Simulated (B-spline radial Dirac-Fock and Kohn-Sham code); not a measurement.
## Scattering functions of N³⁺

System: nitrogen as N³⁺, [He] 2s2, inside a Watson sphere of charge -3 and radius 1.8 Å (a model of the Madelung potential; inside it an electron's potential energy is raised by 24.0 eV).

The run's input, task.json:

```json
{"items": [{
  "Z": 7,
  "q": 3,
  "cfg": [[1, 0, 2], [2, 0, 2]],
  "A": 14,
  "rrms": 2.5582,
  "watson": [-3, 1.8],
  "do": ["scatter"],
  "s": [0.0, 0.05, 0.1, 0.15, 0.2, 0.25, 0.3, 0.35, 0.4, 0.45, 0.5, 0.6, 0.7, 0.8, 0.9, 1.0, 1.1, 1.2, 1.4, 1.6, 1.8, 2.0, 2.5, 3.0, 3.5, 4.0, 5.0, 6.0],
  "pz": [0, 0.1, 0.2, 0.3, 0.4, 0.5, 0.6, 0.8, 1.0, 1.2, 1.4, 1.6, 1.8, 2.0, 2.5, 3.0, 4.0, 5.0, 7.0, 10.0, 15.0, 20.0, 30.0, 40.0, 60.0, 100.0],
  "hv_scatter": [5000, 10000, 20000, 30000, 50000, 100000, 200000, 500000]
}]}
```

Run with: `python xray_run.py task.json out`

Level of theory: configuration-average Dirac-Fock orbitals; a radial B-spline solver. f₀ is the Fourier transform of the spherical electron density, S the Waller-Hartree incoherent function, and s = sin θ/λ.

```csv
s (Å⁻¹),f₀,S
0,4.000,0.000
0.05,3.945,0.109
0.1,3.788,0.404
0.15,3.551,0.806
0.2,3.267,1.224
0.25,2.966,1.591
0.3,2.677,1.875
0.35,2.416,2.079
0.4,2.194,2.222
0.45,2.013,2.325
0.5,1.869,2.408
0.6,1.668,2.553
0.7,1.541,2.697
0.8,1.447,2.843
0.9,1.365,2.985
1,1.283,3.119
1.1,1.200,3.243
1.2,1.115,3.356
1.4,0.947,3.544
1.6,0.792,3.684
1.8,0.656,3.784
2,0.541,3.853
2.5,0.334,3.944
3,0.210,3.978
3.5,0.136,3.991
4,0.091,3.996
5,0.044,3.999
6,0.023,4.000
```

f₀ starts at the number of electrons, 4, and has fallen to half at s ≈ 0.45 Å⁻¹. The sum of ⟨r²⟩ over the electrons is 3.037 bohr².

Values without a named source are computed, but for edge energies of neutral atoms, which are taken from tables.
